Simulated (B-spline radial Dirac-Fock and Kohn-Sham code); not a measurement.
**Muonic isotope shifts in thorium**

The computed values come from a radial finite-basis atomic code: the Dirac equation of a negative muon with reduced mass in the field of a spherical finite nucleus, with the Uehling potential to all orders; nuclear polarisation, deformation, hyperfine structure, self-energy, higher-order vacuum polarisation, relativistic recoil and electron screening are left out. Nuclear charge: Fermi distribution (skin thickness 2.3 fm); radii from Angeli and Marinova (2013). Reference ²²⁹Th, radius 5.7557 fm: 2p3/2 → 1s1/2 6370 keV, 3d5/2 → 2p3/2 2921 keV.

| A | radius (fm) | δ⟨r²⟩ (fm²) | shift 2p3/2 → 1s (keV) | shift 3d5/2 → 2p3/2 (keV) |
| --- | --- | --- | --- | --- |
| 227 | 5.7404 | -0.176 | +15.52 | +2.17 |
| 228 | 5.7488 | -0.079 | +6.99 | +0.98 |
| 230 | 5.767 | +0.130 | -11.43 | -1.61 |
| 232 | 5.7848 | +0.336 | -29.37 | -4.14 |
